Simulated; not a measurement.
Consider the redistribution: `[SiH3]S[SiH2]S[SiH3]` + `[CH3][AlH][CH]=O` → `[CH3][AlH][SiH2]S[SiH3]` + `O=CS[SiH3]`.

Computed with an electronic-structure code on PBE0-D4/def2-TZVP structures; ΔE is electronic, products minus reactants. CCSD(T)/CBS adds triple-zeta CCSD(T) − MP2 to the extrapolated MP2 energy (def2 sets, frozen cores). Functionals use def2-TZVPP. Each species was taken in one conformer, which may not be the lowest. Close contacts that the SMILES don't draw, and that count in the energies: H···Al 1.98 Å in `[CH3][AlH][SiH2]S[SiH3]`.

`[SiH3]S[SiH2]S[SiH3]`:

Cartesian coordinates in Å:
```
Si 0.630 -2.171 0.045
S -1.319 -1.276 0.054
Si -0.925 0.275 -1.354
S 0.783 1.441 -0.838
Si 0.199 1.926 1.168
H 1.177 -2.179 -1.335
H 0.438 -3.560 0.529
H 1.556 -1.450 0.950
H -2.157 1.098 -1.376
H -0.625 -0.276 -2.696
H 0.951 3.154 1.522
H 0.552 0.835 2.107
H -1.262 2.184 1.222
```

`[CH3][AlH][CH]=O`:

```xyz
9

C     0.693    0.790   -1.088
Al    0.325    0.158    0.711
C    -1.187   -1.185    0.918
O    -1.736   -1.584   -0.087
H     0.505    1.866   -1.171
H     0.069    0.279   -1.824
H     1.743    0.638   -1.358
H     1.132    0.627    2.000
H    -1.546   -1.589    1.900
```

`[CH3][AlH][SiH2]S[SiH3]`:

Z-matrix (Å, degrees):
```
C
Al 1 1.957
H 1 1.093 2 112.1
H 1 1.096 2 109.7 3 119.0
H 1 1.093 2 112.1 3 -122.1
Si 2 2.481 1 115.2 3 -33.5
H 2 1.591 1 122.8 3 160.5
S 6 2.194 2 102.1 1 78.7
H 6 1.491 2 119.8 1 -163.1
H 6 1.490 2 115.7 1 -33.2
Si 8 2.098 6 90.5 2 34.6
H 11 1.483 8 112.1 6 -168.7
H 11 1.530 8 109.8 6 -53.0
H 11 1.483 8 114.5 6 63.8
```

`O=CS[SiH3]`:

Z-matrix (Å, degrees):
```
Si
S 1 2.163
H 1 1.479 2 110.3
H 1 1.484 2 103.0 3 117.9
H 1 1.479 2 110.3 3 -124.2
C 2 1.765 1 95.3 3 62.1
O 6 1.199 2 124.8 1 -0.0
H 6 1.104 2 112.2 1 180.0
```

```tsv
level	ΔE (eV)
PBE0-D4	0.05
HF/def2-TZVPP	0.52
```

**Question.** What does CCSD(T)/CBS give? (An estimate is asked.)

**Answer.** Computed: +0.27 eV. The listed levels differ from it by -0.22, 0.25 eV.

Largest T1 diagnostic among the species: 0.017.

From PBE to PBE0 (25 % exact exchange), in def2-TZVPP and without D4, ΔE moves by +0.12 eV. In def2-TZVPP, CCSD(T) changes the Hartree–Fock value by −0.31 eV (the triples alone add −0.07 eV) and MP2 changes it by −0.24 eV. The D4 term adds +0.05 eV with B3LYP and +0.03 eV with PBE0; it sums over pairs of atoms, weighted by their polarisabilities, and B3LYP, whose exchange is more repulsive, gets the larger term.

B3LYP here is the variant with VWN-RPA as its local correlation; programs differ in this.

CCSD(T)/CBS has its own doubt, a few kJ/mol and more with outer-core shells, so smaller differences from it don't rank the levels.

Wall-clock times of runs on species here (8 to 14 atoms): PBE0-D4/def2-TZVPP single point (4 runs), 2.9 to 5 s each on 2 to 4 threads, plus one NVIDIA H100 GPU for one of the runs; PBE0-D4/def2-TZVP relaxation (4 runs), 34 to 62 s each on 2 to 4 threads, plus one NVIDIA H100 GPU for one of the runs; CCSD(T)/def2-TZVPP single point (4 runs), 8.6 s to 14 min each on 2 to 4 threads, plus one NVIDIA H100 GPU for one of the runs; PBE0-D4/def2-TZVP vibrational analysis (3 runs), 1.9 to 3.8 min each on 2 to 4 threads. They ran on various AMD EPYC and Arm Neoverse processors (where recorded). Some hosts and some GPUs were shared, so the times are rough. The program was a development build.
